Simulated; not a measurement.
Reactions of C2H8Sn, SMILES `[CH3][SnH2][CH3]`.

Isolated molecules relaxed with PBE0-D4/def2-TZVP; ΔE leaves out vibrations. CCSD(T)/CBS is the MP2 limit (def2-TZVPP, def2-QZVPP) plus CCSD(T) − MP2 in def2-TZVPP, frozen cores. This one scheme is used for every species, atoms too. Open shells (•) are unrestricted, without spin–orbit coupling. Spin–orbit coupling would lower the free atoms: a little for C; strongly for Sn. Elements past krypton have def2 core potentials. For Ge, Se, Sn outer-core shells are correlated without core-valence functions, so the limit isn't a true one: a few kJ/mol of doubt a bond, and 10 to 20 or more in all where bonds break to atoms. Scalar relativity is left out up to krypton. Each species was taken in one conformer, which may not be the lowest.

| reaction | CCSD(T)/CBS(def2) (eV) |
| --- | --- |
| `[CH3][SnH2][CH3]` + HCl → `[CH3][SnH2][Cl]` + CH₄ | ? |
| `[CH3][SnH2][CH3]` + ethanol → `CC[O][SnH2][CH3]` + CH₄ | ? |
| `[CH3][SnH2][CH3]` → 2 C• + 8 H• + Sn• | 37.60 |
| `[CH3][SnH2][CH3]` + `BC/C(C)=C\F` → `B[CH2][SnH2][CH3]` + `CC(C)=CF` | ? |
| `[CH3][SnH2][CH3]` → `C[CH2][SnH3]` | 0.43 |
| `[CH3][SnH2][CH3]` + `N=CO` → `[CH3][SnH2][O]C=N` + CH₄ | -0.47 |
| `[CH3][SnH2][CH3]` + H₂Se → `[CH3][SnH2][SeH]` + CH₄ | -1.11 |
| `[CH3][SnH2][CH3]` + `C[S][GeH3]` → `C[S][GeH2][CH3]` + `[CH3][SnH3]` | -0.06 |
| `[CH3][SnH2][CH3]` + acetylene → `C#[C][SnH2][CH3]` + CH₄ | -0.45 |

Q: Fill in the missing values. (An estimate is asked.)

A: The calculation gave: `[CH3][SnH2][CH3]` + HCl → `[CH3][SnH2][Cl]` + CH₄: -1.25 eV; `[CH3][SnH2][CH3]` + ethanol → `CC[O][SnH2][CH3]` + CH₄: -0.49 eV; `[CH3][SnH2][CH3]` + `BC/C(C)=C\F` → `B[CH2][SnH2][CH3]` + `CC(C)=CF`: -0.38 eV.

Largest T1 diagnostic: 0.014, for `[CH3][SnH2][O]C=N`.

Wall-clock times of runs on species here (2 to 15 atoms): PBE0-D4/def2-TZVPP single point (19 runs), 0.2 to 16 s each on 2 to 4 threads, plus one NVIDIA H100 GPU for one of the runs; PBE0-D4/def2-TZVP vibrational analysis (14 runs), 1.5 s to 2.1 min each on 2 to 4 threads. They ran on various AMD EPYC, Arm Neoverse and Intel Xeon processors (where recorded). Some hosts and some GPUs were shared with other jobs. The program was a development build.
